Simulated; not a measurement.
Consider the substitution at a C–C bond: `CC=C([SiH3])[SiH3]` + `B1CN1` → `CN1BC1` + `C=C([SiH3])[SiH3]`.

Computed with an electronic-structure code on PBE0-D4/def2-TZVP structures; ΔE is electronic, products minus reactants. CCSD(T)/CBS adds triple-zeta CCSD(T) − MP2 to the extrapolated MP2 energy (def2 sets, frozen cores). This one scheme is used for every species.

```tsv
species	CCSD(T)/CBS(def2) energy (Eh)
`CC=C([SiH3])[SiH3]`	-698.30744
`B1CN1`	-119.91915
`CN1BC1`	-159.17491
`C=C([SiH3])[SiH3]`	-659.04239
```

Q: Work out ΔE.

A: ΔE = (-159.17491) + (-659.04239) − (-698.30744) − (-119.91915) = 0.00929 Eh = +24.4 kJ/mol.

Largest T1 diagnostic among the species: 0.013.

In def2-TZVPP, CCSD(T) changes the Hartree–Fock value by +7.1 kJ/mol (the triples alone add +0.8 kJ/mol) and MP2 changes it by +8.9 kJ/mol. The D4 term adds +3.3 kJ/mol with B3LYP and +2.0 kJ/mol with PBE0; it sums over pairs of atoms, weighted by their polarisabilities, and B3LYP, whose exchange is more repulsive, gets the larger term.

B3LYP here is the variant with VWN-RPA as its local correlation; programs differ in this.

Wall-clock times of runs on species here (7 to 15 atoms): PBE0-D4/def2-TZVPP single point (4 runs), 1.1 to 4.9 s each; CCSD(T)/def2-TZVPP single point (4 runs), 8 s to 21 min each. They ran on 2 to 4 threads of various Arm Neoverse and Intel Xeon processors. The hosts were shared, so the times are rough. The program was a development build.
